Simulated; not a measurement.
A CCSD(T) single point on `[F][AlH][CH2]S`.

```yaml
crystal:
  periodic: [false, false, false]
  atoms:
    - {symbol: F, position_ang: [-2.054848, 0.666231, -1.326512]}
    - {symbol: Al, position_ang: [-0.554251, 1.079375, -0.786660]}
    - {symbol: C, position_ang: [0.467846, -0.181118, 0.297495]}
    - {symbol: S, position_ang: [-0.409884, -1.728924, 0.581827]}
    - {symbol: H, position_ang: [-0.002257, 2.502736, -1.178571]}
    - {symbol: H, position_ang: [0.703872, 0.315665, 1.245391]}
    - {symbol: H, position_ang: [1.420247, -0.358781, -0.214717]}
    - {symbol: H, position_ang: [0.521376, -2.352285, 1.325746]}
basis:
  gaussian: {orbitals: def2-SVP}
correlation: {method: ccsd_t}
```

```sh
$ dft run in.yaml --threads 2 --pin off --events-out ev --progress --plain --max-ram 4352MiB
```

The program prints (abridged):

```
Functional definition: HF
801 factors; integrals over basis functions are off by at most 1.1e-3 eV
mean field evaluation 1: about -21190.7539 eV, gradient 3.2e1 eV
mean field evaluation 2: about -21190.8000 eV, gradient 3.2e1 eV
mean field evaluation 4: about -21193.2353 eV, gradient 2.6e0 eV
mean field evaluation 8: about -21193.2680 eV, gradient 1.8e-1 eV
mean field -21193.26808752 eV, -778.8382369034 hartree, gradient 9.2e-7 eV, S^2 0.000000; 0 other end points of the search recorded, 0 dependent functions left out
12 core orbitals not correlated: weight in the atoms' cores, before any rotation towards them, 1.000 or more for the frozen orbitals, at most 0.000 for the correlated occupied ones
reference -21193.26808752 eV, -778.8382369034 hartree; 12, 12 occupied and 60, 60 virtual orbitals, 801 factors
second order -14.21898044 eV of doubles, -0.00000000 eV of singles
cycle   1  -14.85590707 eV  change   -6.4e-1 eV  update   8.9e-2
cycle   2  -15.21920973 eV  change   -3.6e-1 eV  update   2.7e-2
cycle   3  -15.31659562 eV  change   -9.7e-2 eV  update   1.4e-2
cycle   4  -15.31579704 eV  change    8.0e-4 eV  update   3.2e-3
cycle   5  -15.31457742 eV  change    1.2e-3 eV  update   1.3e-3
cycle   6  -15.31461462 eV  change   -3.7e-5 eV  update   3.8e-4
cycle   7  -15.31451305 eV  change    1.0e-4 eV  update   1.3e-4
cycle   8  -15.31448468 eV  change    2.8e-5 eV  update   3.9e-5
cycle   9  -15.31449104 eV  change   -6.4e-6 eV  update   1.3e-5
perturbative correction -0.34531601 eV, -0.0126901291 hartree
Total energy: -21208.92789457 eV, -779.4137241977 hartree
```

Hardware: 2 threads of an Arm Neoverse V1 on a shared host. Wall time 2.7 s, peak host memory 0.23 GiB.

Correlation energy per correlated electron: -0.652 eV. T1 diagnostic: 0.0115.
